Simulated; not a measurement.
`BB[SiH2]O` + HCl → `BBCl` + silanol at 600 K and 1 bar (cleavage of the B–Si bond).

Computed with an electronic-structure code on PBE0-D4/def2-TZVP structures; ΔE is electronic, products minus reactants. CCSD(T)/CBS adds triple-zeta CCSD(T) − MP2 to the extrapolated MP2 energy (def2 sets, frozen cores). This one scheme is used for every species. Each species was taken in one conformer, which may not be the lowest. Close contacts that the SMILES don't draw, and that count in the energies: H···B 1.34 Å in `BB[SiH2]O`.

```csv
species,CCSD(T)/CBS energy (Eh),H − E (kJ/mol),S (J/(mol·K))
`BB[SiH2]O`,-417.43624,229.4,421.2
HCl,-460.38127,35.4,207.2
`BBCl`,-511.15624,124.8,335.0
`O[SiH3]`,-366.69042,135.7,307.9
```

H − E and S are ideal-gas, rigid-rotor, harmonic terms from PBE0-D4/def2-TZVP, for one conformer and one mirror image of each species. 1 Eh = 2625.50 kJ/mol, R = 8.31446 J/(mol·K).

Problem. By hand: ΔE, ΔH, ΔS and ΔG.

Solution. ΔE = (-511.15624) + (-366.69042) − (-417.43624) − (-460.38127) = -0.02915 Eh = -76.5 kJ/mol. Δ(H − E) = 124.8 + 135.7 − 229.4 − 35.4 = -4.3, so ΔH = -80.8 kJ/mol. ΔS = 335.0 + 307.9 − 421.2 − 207.2 = 14.5 J/(mol·K). ΔG = -80.8 − 600 × (14.5)/1000 = -89.5 kJ/mol.

Problem. By hand: the equilibrium constant, and the temperature at which ΔG would vanish if ΔH and ΔS stayed fixed.

Solution. log₁₀ K = −ΔG/(RT ln 10) = 7.8. ΔH and −TΔS have one sign here, so there is no such temperature.

The number of gas molecules stays the same, so ΔS is small and ΔH decides. A doubt of 5 kJ/mol in ΔE shifts log₁₀ K by 0.4 here. Other conformers and mirror images would add mixing entropy, several J/(mol·K) or more a flexible species. These are equilibria of isolated gas molecules and say nothing of rates. Largest T1 diagnostic: 0.012 (customary marks: 0.02 for closed shells, 0.045 for open ones).

Wall-clock times of runs on species here (2 to 10 atoms): PBE0-D4/def2-TZVP relaxation (4 runs), 0.65 to 35 s each; PBE0-D4/def2-TZVP vibrational analysis (4 runs), 1.5 s to 1.9 min each. They ran on 2 threads of Arm Neoverse V1 or Arm Neoverse V2 (where recorded). Some hosts were shared, so the times are rough. The program was a development build.
